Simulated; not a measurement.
Input and output for [RuCp(C5H4F)]+ (C10H9FRu⁺).

```yaml
crystal:
  periodic: [false, false, false]
  atoms:
    - {symbol: Ru, position_ang: [-0.040185, -0.207092, 0.005305]}
    - {symbol: C, position_ang: [-1.107539, 0.560648, 1.797170]}
    - {symbol: C, position_ang: [0.160135, 1.220925, 1.664178]}
    - {symbol: C, position_ang: [1.203550, 0.241440, 1.782055]}
    - {symbol: C, position_ang: [0.583086, -1.029194, 1.951738]}
    - {symbol: C, position_ang: [-0.850539, -0.828877, 1.963879]}
    - {symbol: H, position_ang: [-2.088379, 1.036097, 1.764103]}
    - {symbol: H, position_ang: [0.306530, 2.290918, 1.506484]}
    - {symbol: H, position_ang: [2.276052, 0.434065, 1.737467]}
    - {symbol: H, position_ang: [1.102503, -1.982515, 2.063011]}
    - {symbol: H, position_ang: [-1.608547, -1.606636, 2.074343]}
    - {symbol: C, position_ang: [-0.198603, -1.137457, -2.045551]}
    - {symbol: F, position_ang: [-0.431446, -2.410268, -2.237865]}
    - {symbol: C, position_ang: [-1.218260, -0.149539, -1.866418]}
    - {symbol: C, position_ang: [-0.524604, 1.089460, -1.664108]}
    - {symbol: C, position_ang: [0.892017, 0.828904, -1.654629]}
    - {symbol: C, position_ang: [1.102822, -0.576382, -1.852415]}
    - {symbol: H, position_ang: [-2.292298, -0.307701, -1.964101]}
    - {symbol: H, position_ang: [-0.998526, 2.065694, -1.552032]}
    - {symbol: H, position_ang: [1.680476, 1.573292, -1.534487]}
    - {symbol: H, position_ang: [2.051744, -1.105771, -1.938116]}
basis:
  gaussian: {orbitals: def2-mTZVP}
total_charge: 1
magnetization: {spin_polarized: true, initial_magnetization: 1}
hamiltonian: {xc: {name: SPW92}}
output: {forces: true}
```

```sh
$ dft run in.yaml --threads 4 --pin off --events-out ev --progress --plain --max-ram 6963MiB
```

It prints (some lines left out):

```
Functional definition: SPW92
2705 factors; their error is unknown
mean field evaluation 1: about -15664.9537 eV, gradient 8.1e1 eV
mean field evaluation 2: about -15599.0816 eV, gradient 1.4e2 eV
mean field evaluation 4: about -15690.7061 eV, gradient 4.1e1 eV
mean field evaluation 8: about -15696.9087 eV, gradient 6.1e-1 eV
mean field evaluation 16: about -15696.8156 eV, gradient 5.5e-3 eV
mean field evaluation 32: about -15696.8156 eV, gradient 2.1e-5 eV
mean field -15696.81555559 eV, -576.8473319843 hartree, gradient 2.1e-5 eV, S^2 0.751852; 8 other end points of the search recorded, 0 dependent functions left out
reference -15696.81560588 eV, -576.8473338323 hartree; 47, 46 occupied and 222, 223 virtual orbitals, 2705 factors
Total energy: -15696.81560588 eV, -576.8473338323 hartree
Atom 0 at    -0.040185    -0.207092     0.005305 Å, force    -0.010284    -0.063619     0.077342 eV/Å
Atom 1 at    -1.107539     0.560648     1.797170 Å, force     0.384833    -0.271734    -0.149542 eV/Å
Atom 2 at     0.160135     1.220925     1.664178 Å, force    -0.069455    -0.459084    -0.168099 eV/Å
Atom 3 at     1.203550     0.241440     1.782055 Å, force    -0.444971    -0.170948    -0.131495 eV/Å
Atom 4 at     0.583086    -1.029194     1.951738 Å, force    -0.187125     0.485745    -0.118016 eV/Å
Atom 5 at    -0.850539    -0.828877     1.963879 Å, force     0.322661     0.410026    -0.121588 eV/Å
Atom 6 at    -2.088379     1.036097     1.764103 Å, force     0.003558    -0.008772     0.003078 eV/Å
Atom 7 at     0.306530     2.290918     1.506484 Å, force    -0.001327    -0.005459     0.006094 eV/Å
Atom 8 at     2.276052     0.434065     1.737467 Å, force    -0.005559    -0.007601     0.002667 eV/Å
Atom 9 at     1.102503    -1.982515     2.063011 Å, force    -0.000131    -0.001908    -0.025098 eV/Å
Atom 10 at    -1.608547    -1.606636     2.074343 Å, force     0.000506    -0.004974    -0.024951 eV/Å
Atom 11 at    -0.198603    -1.137457    -2.045551 Å, force     0.053595     0.334651     0.221655 eV/Å
Atom 12 at    -0.431446    -2.410268    -2.237865 Å, force     0.018093     0.101540    -0.010297 eV/Å
Atom 13 at    -1.218260    -0.149539    -1.866418 Å, force     0.478479     0.171460     0.152729 eV/Å
Atom 14 at    -0.524604     1.089460    -1.664108 Å, force     0.065316    -0.452580     0.061000 eV/Å
Atom 15 at     0.892017     0.828904    -1.654629 Å, force    -0.220663    -0.399331     0.057721 eV/Å
Atom 16 at     1.102822    -0.576382    -1.852415 Å, force    -0.390871     0.332116     0.152277 eV/Å
Atom 17 at    -2.292298    -0.307701    -1.964101 Å, force    -0.005260     0.013099     0.020654 eV/Å
Atom 18 at    -0.998526     2.065694    -1.552032 Å, force     0.005694    -0.006500    -0.014555 eV/Å
Atom 19 at     1.680476     1.573292    -1.534487 Å, force    -0.006559    -0.004760    -0.014033 eV/Å
Atom 20 at     2.051744    -1.105771    -1.938116 Å, force     0.009470     0.008633     0.022456 eV/Å
Dipole moment:     0.068985     0.387126     0.156756 e Å
```

Hardware: 4 threads of Intel Xeon Platinum 8488C on a shared host. Wall time 10 s.

In the def2 sets Ru takes a core potential; there is no spin–orbit coupling.

The dipole of an ion depends on the origin.
